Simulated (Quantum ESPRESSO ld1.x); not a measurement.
The numbers below are computed, except where a source is named.
Question: The table gives one normalised radial function P(r) = r R(r) of Fr76+ in [Ne] 3s1 (r in bohr). Level of theory: non-relativistic Kohn-Sham, LDA (Slater exchange, VWN5 correlation), spin-unpolarised, spherical densities, point nucleus; relativity is left out, which matters for an element this heavy (ld1.x of Quantum ESPRESSO 7.5).

r	P
0.0008008	0.0083
0.001103	0.0154
0.001531	0.0292
0.002108	0.0540
0.002927	0.1005
0.004063	0.1843
0.005595	0.3272
0.007767	0.5741
0.01078	0.9718
0.01485	1.5484
0.02061	2.3340
0.02838	3.1847
0.0394	3.8618
0.0547	3.9333
0.07533	3.1809
0.1046	1.8502
0.1452	0.6844
0.1999	0.1419
0.2775	0.0120
0.3822	0.0003
0.5305	0.0000

Which n and l does it have? It may be an empty orbital.

Answer: n = 2, l = 1: the number of nodes gives n - l - 1 = 0, the rise at small r (about r^(l+1)) gives l, and the extent must fit the shell. The curve is that of 2p. 2p: eigenvalue -21606 eV, 0 radial nodes, <r> = 0.0605 bohr, 90 % of the charge inside 0.0973 bohr.

Timing: the run behind this took 0.99 s on one thread (processor not recorded).
